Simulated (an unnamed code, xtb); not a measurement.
# Relative energy of two isomers of C7H6ClN

Structure a: `C[C@@H]1C=CC(Cl)=C1C#N`, a singlet. Structure b: `C=Cc1ccc(Cl)cn1`, a singlet. Both are isolated molecules in the gas phase, relaxed with PBE0-D3(BJ)/def2-SVP, each in the lowest conformer that the search found.

Energies in hartree; the thermal terms are from GFN2-xTB frequencies at re-optimised GFN2-xTB minima (ideal gas, soft modes damped towards free rotors, one conformer each, 298.15 K, 1 atm) and include the zero-point energy:

```
                              a           b
E, CCSD(T)/def2-SVP  −783.403989  −783.414911
    E, MP2/def2-SVP  −783.298981  −783.307717
  E, MP2/def2-TZVPP  −784.094429  −784.105517
  zero-point energy     0.108166     0.108001
       H(298 K) − E     0.117803     0.117065
       G(298 K) − E     0.074108     0.074634
```

**Question.** Correct the CCSD(T) difference for the basis set by the MP2 change, then work out ΔE, ΔE₀, ΔH and ΔG for a → b in kcal/mol (1 Eh = 627.51 kcal/mol) and the equilibrium ratio [b]/[a].

**Answer.** 1. Differences b − a: CCSD(T) −0.010922, MP2 in the small set −0.008736, MP2 in the large set −0.011088 Eh.
2. ΔE = −0.010922 + (−0.011088 − (−0.008736)) = −0.013274 Eh = −8.33 kcal/mol.
3. ΔE₀ = ΔE + ΔZPE = −0.013274 + (−0.000165) Eh = −8.43 kcal/mol.
4. ΔH = ΔE + (−0.000738) Eh = −8.79 kcal/mol.
5. ΔG = ΔE + (+0.000526) Eh = −8.00 kcal/mol, so ΔS = (ΔH − ΔG)/T = −11.1 J/(mol K).
6. kT = 0.9442 mEh, so K = [b]/[a] = exp(−ΔG/kT) = exp(+13.50) ≈ 7.3 × 10^5.

Structure b is favoured at this temperature. An error of 1 kcal/mol in ΔG would change K by a factor of 5.4. HF/STO-3G gave ΔE the other sign. Mirror images and further conformers aren't counted.

As drawn, b has 4 C∷C, 2 C∷N in place of 4 C–C, 1 C=C, 1 C≡N (∷ is an aromatic bond). Structure a has a 5-membered ring, b a 6-membered ring (with an aromatic ring).

Other levels gave ΔE = −17.2 (GFN2-xTB); +4.4 (HF/STO-3G, GFN2-xTB geometries); −16.2 (r2SCAN-D4/def2-SVP, GFN2-xTB geometries); −15.5 (PBE0-D3(BJ)/def2-SVP); −13.2 (HF/def2-SVP); −5.5 (MP2/def2-SVP); −6.9 (CCSD(T)/def2-SVP) kcal/mol. The correlated steps freeze 13 core orbitals. Programs: unnamed code, xtb 6.7.1.

Wall times with 15 atoms in the input: unnamed code (10 runs), 0.2 to 51 s each. They ran on 4 threads of Arm Neoverse V2. Each time covers all that its run computed. The hosts were shared with other jobs. The unnamed code was a development build.
